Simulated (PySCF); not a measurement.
Positional isomers: quinoline boryl. All species are isolated molecules in the gas phase. One relaxed conformer stands for each flexible species; it need not be the lowest. Strings in code marks are SMILES.

Computed with B3LYP-D3(BJ)/def2-TZVP // B3LYP-D3(BJ)/def2-SVP (PySCF). B3LYP has the VWN-RPA correlation part, as in Gaussian. Excitations are Tamm–Dancoff values on a coarser integration grid. The basis has no diffuse functions, so Rydberg states are missing or too high.

```
species                brightest of the four lowest singlets (TDA) (eV)  S1–T1 gap (TDA) (eV)  S1 oscillator strength  S1 excitation (TDA) (eV)
---------------------  ------------------------------------------------  --------------------  ----------------------  ------------------------
`Bc1ccc2ccccc2n1`                                                  4.27                  0.52                   0.001                      3.22
`Bc1ccc2cccnc2c1`                                                  4.38                  1.02                   0.001                      3.82
`c1(B)cc2c(cc1)nccc2`                                              4.38                  1.02                   0.028                      3.85
`c12cccnc2c(ccc1)B`                                                4.30                  0.74                   0.000                      3.60
`Bc1cccc2ncccc12`                                                  4.23                  0.97                   0.001                      3.76
`c1cc2c(cc1)nccc2B`                                                3.91                  0.81                   0.001                      3.40
`Bc1cnc2ccccc2c1`                                                  4.34                  0.75                   0.000                      3.60
```
